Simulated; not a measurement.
Reactions of `CN=C(O)Cl`.

Calculated with an electronic-structure code (gas phase, PBE0-D4/def2-TZVP geometries, no zero-point term in ΔE). CCSD(T)/CBS adds triple-zeta CCSD(T) − MP2 to the extrapolated MP2 energy (def2 sets, frozen cores). This one scheme is used for every species, atoms too. Double bonds are as drawn, so ΔE can hold a change between cis and trans. DFT in def2-TZVPP. B3LYP here is the variant with VWN-RPA as its local correlation; programs differ in this. Open shells (•) are unrestricted, without spin–orbit coupling. Spin–orbit coupling would lower the free atoms: a little for C, Cl, O. Bonds to Ge are less sure, by a few kJ/mol each and by 10 to 20 or more in all where they break to atoms, as the def2 sets lack core-valence functions. Scalar relativity is left out up to krypton. One conformer a species, not always the lowest.

```csv
reaction,B2PLYP (kJ/mol),HF/CBS(def2) (kJ/mol),CCSD/CBS(def2) (kJ/mol),B3LYP-D4 (kJ/mol)
`C/N=C(/O)Cl` + `OC1NCS1` → `CN1CSC1O` + `N=C(O)Cl`,-30,-32,-32,-30
`C/N=C(/O)Cl` → 2 C• + Cl• + 4 H• + N• + O•,3425,2314,3375,3464
`C/N=C(/O)Cl` + H₂ → `C/N=C/Cl` + H₂O,-40,-58,-52,-35
`C/N=C(/O)Cl` + H₂O → `CN=C(O)O` + HCl,-18,-41,-19,-17
`C/N=C(/O)Cl` → `COC(=N)Cl`,37,29,37,37
`C/N=C(/O)Cl` + `C[O][Ge][OH]` → `C[O][Ge][O]C` + `N=C(O)Cl`,31,22,33,29
`C/N=C(/O)Cl` → `[CH2]` (triplet) + `N=C(O)Cl`,404,263,400,408
`C/N=C(/O)Cl` + HCl → `CN=C(Cl)Cl` + H₂O,37,54,33,36
`C/N=C(/O)Cl` + NH₃ → `C/N=C(\N)O` + HCl,-36,-56,-41,-36
```

Give the CCSD(T)/CBS values in the same order. (Estimate.)

The program gave: -32, 3452, -46, -14, 37, 34, 412, 30, -36 kJ/mol.

Largest T1 diagnostic: 0.015, for `C[O][Ge][OH]`.

Wall times of runs on species here (2 to 13 atoms): PBE0-D4/def2-TZVPP single point (16 runs), 0.05 to 6.5 s each on 2 to 4 threads, plus one NVIDIA H100 GPU for one of the runs; PBE0-D4/def2-TZVP vibrational analysis (13 runs), 0.15 s to 3.5 min each on 2 to 4 threads. They ran on various AMD EPYC, Arm Neoverse and Intel Xeon processors (where recorded). Some hosts and some GPUs were shared with other jobs. The program was a development build.
